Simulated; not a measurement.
`[F][Ge]1([SiH3])[BH][CH2]1` + H₂ → `[F][GeH]1[BH][CH2]1` + SiH₄ at 400 K and 1 bar (hydrogenolysis of a Ge–Si bond).

Program: an electronic-structure code. Geometries: PBE0-D4/def2-TZVP. ΔE: electronic, gas phase. CCSD(T)/CBS adds triple-zeta CCSD(T) − MP2 to the extrapolated MP2 energy (def2 sets, frozen cores). This one scheme is used for every species. For Ge outer-core shells are correlated without core-valence functions, which leaves a few kJ/mol of doubt a bond. Scalar relativity is left out up to krypton.

```tsv
species	CCSD(T)/CBS energy (Eh)	H − E (kJ/mol)	S (J/(mol·K))
`[F][Ge]1([SiH3])[BH][CH2]1`	-2531.42149	209.7	420.4
H₂	-1.17544	38.0	139.0
`[F][GeH]1[BH][CH2]1`	-2241.13155	152.3	346.7
SiH₄	-291.46306	96.9	218.6
```

H − E and S are ideal-gas, rigid-rotor, harmonic terms from PBE0-D4/def2-TZVP, for one conformer and one mirror image of each species. For small species the MP2-based limit differs from directly extrapolated CCSD(T) by up to some mEh (0.8 for H₂); such offsets cancel only in part. 1 Eh = 2625.50 kJ/mol, R = 8.31446 J/(mol·K).

Q: By hand: ΔE, ΔH, ΔS and ΔG.

A: ΔE = (-2241.13155) + (-291.46306) − (-2531.42149) − (-1.17544) = 0.00232 Eh = 6.1 kJ/mol. Δ(H − E) = 152.3 + 96.9 − 209.7 − 38.0 = 1.5, so ΔH = 7.6 kJ/mol. ΔS = 346.7 + 218.6 − 420.4 − 139.0 = 5.9 J/(mol·K). ΔG = 7.6 − 400 × (5.9)/1000 = 5.2 kJ/mol.

Q: By hand: the equilibrium constant, and the temperature at which ΔG would vanish if ΔH and ΔS stayed fixed.

A: log₁₀ K = −ΔG/(RT ln 10) = -0.7. ΔG = 0 at ΔH/ΔS = 1288 K, though so small a ΔH makes that figure unsure.

The number of gas molecules stays the same, so ΔS is small and ΔH decides. The sign of ΔG lies within the doubt. A doubt of 5 kJ/mol in ΔE shifts log₁₀ K by 0.7 here. Other conformers and mirror images would add mixing entropy, several J/(mol·K) or more a flexible species. These are equilibria of isolated gas molecules and say nothing of rates. Largest T1 diagnostic: 0.014 (customary marks: 0.02 for closed shells, 0.045 for open ones).

Wall-clock times of runs on species here (2 to 11 atoms): PBE0-D4/def2-TZVP relaxation (4 runs), 0.15 to 37 s each; PBE0-D4/def2-TZVP vibrational analysis (4 runs), 0.15 s to 2.2 min each. They ran on 2 to 4 threads of Arm Neoverse V2 or Intel Xeon Platinum 8488C (where recorded). Some hosts were shared, so the times are rough. The program was a development build.
